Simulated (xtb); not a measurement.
xtb input:

```bash
xtb mol.xyz --gfn 1 --sp --chrg 0 --uhf 1
```
mol.xyz:
```
20

C     -2.53198505    -0.89843474    -0.72621519
C     -1.44169703     0.10779104    -0.61736829
C     -1.95474518     1.42320654    -0.02070044
C     -0.23983472    -0.46678060     0.15333990
C      1.01578546     0.41234520     0.11830898
C      2.16588735    -0.21142218     0.84551718
C      3.32252981    -0.55874304     0.29609641
H     -3.56409826    -0.59136186    -0.83059987
H     -2.30371464    -1.95147502    -0.82590079
H     -1.08105540     0.33259557    -1.63736886
H     -2.26161707     1.27843338     1.01801387
H     -1.19338307     2.20303856    -0.04512813
H     -2.81945246     1.78812032    -0.57790358
H     -0.53752911    -0.64233971     1.19240174
H      0.01064459    -1.44559431    -0.26488705
H      1.29901062     0.60762733    -0.92025454
H      0.79216930     1.38222093     0.57375855
H      2.00921739    -0.39869698     1.90555265
H      3.52049820    -0.39360313    -0.75736314
H      4.11366620    -1.01673816     0.87580779
```

Which total energy does the run end on?

-21.70708 Eh (GFN1-xTB).
